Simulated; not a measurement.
All-electron atom: Ga II in [Ne] 3s2 3p4 3d10 4s2 5s2 (not the ground configuration). Method: Dirac Kohn-Sham, exchange-only LDA, spin-unpolarised, spherical densities, finite nucleus; open shells are shared between the two j in proportion to 2j + 1; Fermi nuclear charge, rms radius 3.9973 fm; computed with a radial shooting solver on a logarithmic mesh with Libxc functionals.

Unscreened Slater integrals over Kohn-Sham orbitals (cm^-1). Large and small components are both included.

F0(5s1/2,5s1/2): 42507
F0(5s1/2,4s1/2): 53442
G0(5s1/2,4s1/2): 3107.9
F0(5s1/2,3d5/2): 57674
G2(5s1/2,3d5/2): 1881.2
F0(5s1/2,3d3/2): 57688
G2(5s1/2,3d3/2): 1869.2
F0(4s1/2,4s1/2): 106290
F0(4s1/2,3d5/2): 134510
G2(4s1/2,3d5/2): 13426
F0(4s1/2,3d3/2): 134600
G2(4s1/2,3d3/2): 13291
F0(3d5/2,3d5/2): 278880
F2(3d5/2,3d5/2): 131840
F4(3d5/2,3d5/2): 82584
F0(3d5/2,3d3/2): 279640
F2(3d5/2,3d3/2): 132170
G2(3d5/2,3d3/2): 131980
G4(3d5/2,3d3/2): 82677
F0(3d3/2,3d3/2): 280400
F2(3d3/2,3d3/2): 132510

The calculation behind this took 0.09 s (wall time) on one thread (processor not recorded).
